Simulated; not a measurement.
Input:

Input:
```yaml
crystal:
  periodic: [false, false, false]
  atoms:
    - {symbol: Ge, position_ang: [-0.20405389, -0.11611562, 0.26024888]}
    - {symbol: O, position_ang: [1.08907186, -0.99577764, -0.48780733]}
    - {symbol: H, position_ang: [1.30796596, -1.89757175, -0.19444646]}
    - {symbol: O, position_ang: [-0.31320287, 1.43728116, -0.50173047]}
    - {symbol: H, position_ang: [-0.98519356, 2.08124341, -0.21721516]}
basis:
  gaussian:
    orbitals: def2-TZVPD
hamiltonian:
  xc: {name: wB97M-V}
total_charge: 1
magnetization: {spin_polarized: true, initial_magnetization: 1}
output: {forces: true}
```

**Question.** Which total energy does the run end on?

**Answer.** -2228.27350 Eh (wB97M-V/def2-TZVPD). The basis has 152 functions.
